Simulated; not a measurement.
A nucleus of charge 94.75 with 95 electrons, 95 electrons, occupied as [Rn] 5f7 7s2. Method: scalar-relativistic Kohn-Sham, r2SCAN, spin-unpolarised, spherical densities, finite nucleus; meta-GGA in the generalised Kohn-Sham scheme; Fermi nuclear charge, rms radius 5.9048 fm; computed with a radial shooting solver on a logarithmic mesh with Libxc functionals.

Normalised radial functions P(r) = r R(r), r in bohr:

```
   r/bohr * 5s (the largest magnitude, 1.51, reaches the edge; | marks zero)
 0.000621                             | *
0.0007346                             | *
 0.000862                             |  *
 0.001012                             |  *
 0.001187                             |  *
 0.001404                             |   *
 0.001648                             |   *
 0.001934                             |   *
 0.002269                             |    *
 0.002685                             |    *
  0.00315                             |    *
 0.003697                             |    *
 0.004339                             |    *
 0.005132                             |    *
 0.006023                             |    *
 0.007068                             |    *
 0.008294                             |   *
 0.009811                             |  *
  0.01151                             | *
  0.01351                             |*
  0.01586                            *|
  0.01876                          *  |
  0.02201                        *    |
  0.02583                      *      |
  0.03031                     *       |
  0.03586                     *       |
  0.04208                      *      |
  0.04938                        *    |
  0.05795                            *|
  0.06855                             |   *
  0.08044                             |       *
   0.0944                             |          *
   0.1108                             |          *
    0.131                             |       *
   0.1538                             |*
   0.1805                      *      |
   0.2118               *             |
   0.2505             *               |
    0.294                 *           |
    0.345                           * |
   0.4049                             |         *
   0.4789                             |                    *
    0.562                             |                          *
   0.6595                             |                          *
    0.774                             |                    *
   0.9156                             |             *
    1.074                             |       *
    1.261                             |   *
     1.48                             |*
     1.75                             *
    2.054                             *
     2.41                             *
    2.829                             *
    3.346                             *
    3.927                             *
    4.608                             *
    5.407                             *
    6.397                             *
    7.507                             *
    8.809                             *
    10.34                             *
    12.23                             *
    14.35                             *
```

5s: eigenvalue -350.93 eV, 4 radial nodes at r = 0.0146, 0.0606, 0.157, 0.356 bohr, <r> = 0.631 bohr, 90 % of the charge inside 0.890 bohr.

Timing: the run behind this took 1.1 s on one thread (processor not recorded).
